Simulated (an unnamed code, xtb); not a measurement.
**Relative energy of two isomers of C5H11PSi**

We compare I, `P[Si@@H]1CC=CCC1`, a singlet, with II, `C[SiH2]P1CC=CC1`, a singlet. Both are isolated molecules in the gas phase, relaxed with r2SCAN-D4/def2-SVP; each stands in its lowest conformer found.

Task: Estimate which is lower in electronic energy at CCSD(T)/def2-SVP + ΔMP2/def2-TZVPP, and by roughly how much.

Result: Too close to call at this level: CCSD(T)/def2-SVP + ΔMP2/def2-TZVPP gives E(II) − E(I) = +0.70 kcal/mol.

How the difference moves with the method:

```
                             level            geometry  E(II) − E(I) (kcal/mol)  departure from the last row (kcal/mol)  job, with rough time for the two
                          GFN2-xTB            GFN2-xTB                     −5.03                                   −5.72                      optimisation
                         HF/STO-3G            GFN2-xTB                     −2.86                                   −3.56              single point, 0.52 s
      r2SCAN-D4/def2-SVP//GFN2-xTB            GFN2-xTB                     +1.70                                   +1.01               single point, 6.1 s
                r2SCAN-D4/def2-SVP  r2SCAN-D4/def2-SVP                     +2.75                                   +2.05                optimisation, 65 s
                       HF/def2-SVP  r2SCAN-D4/def2-SVP                     +3.86                                   +3.16           part of the CCSD(T) run
                      MP2/def2-SVP  r2SCAN-D4/def2-SVP                     +2.17                                   +1.48           part of the CCSD(T) run
                  CCSD(T)/def2-SVP  r2SCAN-D4/def2-SVP                     +3.17                                   +2.47                      single point
CCSD(T)/def2-SVP + ΔMP2/def2-TZVPP  r2SCAN-D4/def2-SVP                     +0.70                                                       single point, 2 min
```

As drawn, II has 2 C–P, 1 C–H, 1 Si–H in place of 1 C–Si, 1 C–C, 2 P–H. Structure I has a 6-membered ring, II a 5-membered ring.

The largest departure from CCSD(T)/def2-SVP + ΔMP2/def2-TZVPP is that of GFN2-xTB, 5.72 kcal/mol. The last row adds to CCSD(T) the change of the MP2 difference between the two basis sets, here −2.47 kcal/mol.

With thermal terms from frequencies at re-optimised GFN2-xTB minima (ideal gas, soft modes damped towards free rotors, one conformer each, 298.15 K, 1 atm): on the last row, ΔE + ΔZPE = +0.33, ΔH = +0.53, ΔG = +0.30 kcal/mol.

The correlated steps freeze 15 core orbitals. Mirror images aren't counted in ΔG. Run with the unnamed code, xtb 6.7.1; the last row on 4 threads of Arm Neoverse V1 on a shared host.
